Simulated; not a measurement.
The numbers below are computed, except where a source is named.
Species: O II. Configuration: [He] 2s2 2p3 (the NIST ground configuration). Level of theory: scalar-relativistic Kohn-Sham, RPBE, spin-polarised, spherical densities, point nucleus; open shells are filled with parallel spins first (a radial shooting solver on a logarithmic mesh with Libxc functionals).

Normalised radial functions P(r) = r R(r), r in bohr:

```
   r/bohr * 2s up, o 2s down, + 2p down (the largest magnitude, 1, reaches the edge; | marks zero, & curves that meet)
   0.0197                             +    &
  0.02426                             +     &
  0.02986                             +     o*
  0.03706                             |+      &
  0.04563                             |+       &
  0.05618                             |+        &
  0.06917                             | +        &
  0.08517                             | +        o*
   0.1049                             |  +        &
   0.1291                             |   +      o*
    0.159                             |     +   &
   0.1957                             |      &+
    0.241                             |  &      +
   0.2967                           & |            +
   0.3653                     &       |               +
   0.4497              *o             |                  +
   0.5537        *o                   |                    +
   0.6817    &                        |                      +
   0.8394  *o                         |                       +
    1.042   *o                        |                      +
    1.283       o*                    |                   +
    1.579             &               |               +
    1.944                  o*         |           +
    2.394                       o*    |       +
    2.947                          o* |    +
    3.629                            &|  +
    4.468                             &+
```

2s up: eigenvalue -41.650 eV, 1 radial node at r = 0.276 bohr, <r> = 1.07 bohr, 90 % of the charge inside 1.69 bohr. 2s down: eigenvalue -35.709 eV, 1 radial node at r = 0.275 bohr, <r> = 1.11 bohr, 90 % of the charge inside 1.78 bohr. 2p down (empty): eigenvalue -20.487 eV, 0 radial nodes, <r> = 1.18 bohr, 90 % of the charge inside 2.03 bohr.

Timing: the run behind this took 0.09 s of wall time on one thread (processor not recorded).
